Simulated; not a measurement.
**Which is lower?**

The two ends of one reaction step of CH8ClNSi, singlet (PBE0-D4/def2-TZVP).

A:

```json
{"atom": "Si1", "x (Å)": "-1.3297", "y (Å)": "0.1603", "z (Å)": "1.0068"}
{"atom": "N2", "x (Å)": "-0.6545", "y (Å)": "-0.9903", "z (Å)": "-0.0406"}
{"atom": "C3", "x (Å)": "0.1440", "y (Å)": "-0.6633", "z (Å)": "-1.2055"}
{"atom": "H4", "x (Å)": "-2.2525", "y (Å)": "-0.5371", "z (Å)": "1.9280"}
{"atom": "H5", "x (Å)": "-1.9750", "y (Å)": "1.2181", "z (Å)": "0.1987"}
{"atom": "Cl6", "x (Å)": "0.0355", "y (Å)": "1.1624", "z (Å)": "2.2088"}
{"atom": "H7", "x (Å)": "2.4575", "y (Å)": "1.5970", "z (Å)": "0.3312"}
{"atom": "H8", "x (Å)": "3.0105", "y (Å)": "1.6597", "z (Å)": "-0.1672"}
{"atom": "H9", "x (Å)": "-0.4773", "y (Å)": "-1.9128", "z (Å)": "0.3256"}
{"atom": "H10", "x (Å)": "1.2169", "y (Å)": "-0.6116", "z (Å)": "-0.9903"}
{"atom": "H11", "x (Å)": "-0.0149", "y (Å)": "-1.3944", "z (Å)": "-2.0027"}
{"atom": "H12", "x (Å)": "-0.1606", "y (Å)": "0.3118", "z (Å)": "-1.5929"}
```

B:

```
atom    x (Å)    y (Å)    z (Å)
 Si1  -0.3413   0.7996   1.2894
  N2   0.7801  -0.3240  -0.3527
  C3  -0.0975  -0.8047  -1.4149
  H4  -1.0111  -0.5183   1.3905
  H5  -0.6935   1.6470   0.1262
 Cl6  -1.3937   1.8448   2.8149
  H7   1.4867   0.3018  -0.7232
  H8   1.0359   0.9100   1.8248
  H9   1.2711  -1.0948   0.0869
 H10   0.4299  -1.3464  -2.2052
 H11  -0.8511  -1.4624  -0.9795
 H12  -0.6155   0.0473  -1.8572
```

Computed with an electronic-structure code (basis: def2-TZVPP); correlated methods freeze the cores. B3LYP uses VWN-RPA correlation.

Question: Which structure is lower at CCSD(T), and by how much? (Judge from chemistry; the value comes from the calculation.)

Answer: The calculation gives: A, by 12.6 kJ/mol (electronic energy, against the other). By their contacts, A is a complex of CH₆ClNSi ([CH3][NH][SiH2][Cl]) + H₂ and B is a complex of SiH₃Cl ([SiH3][Cl]) + CH₅N ([CH3][NH2]).

Question: Do the other methods give the same order? (Judge from chemistry; the calculation decides.)

Answer: Computed: Not all: SPW92 gives the other order.

```
      method  E(B) − E(A) (kJ/mol)
       SPW92                  -8.0
      PBE-D4                   8.5
     BLYP-D4                  21.0
   r2SCAN-D4                  12.6
      B97M-V                  12.7
     PBE0-D4                   6.8
    B3LYP-D4                  18.2
  r2SCAN0-D4                  10.3
    BHLYP-D4                  16.1
CAM-B3LYP-D4                  15.7
     wB97X-V                  11.7
     wB97M-V                  11.7
      B2PLYP                  17.5
    PBE-QIDH                   8.8
  RPA on PBE                  12.7
          HF                  23.7
         MP2                  17.8
        CCSD                  12.6
     CCSD(T)                  12.6
```

T1 diagnostic: at most 0.010.

Labels in which every atom is bracketed show which atoms are joined, not bond orders.

For scale, one of the runs: CCSD(T)/def2-TZVPP, 258 basis functions (an equivalent command: `dft run in.yaml --threads 4`). Hardware: 4 CPU threads, shared host. Wall time 120 s; peak host memory 5.7 GiB.
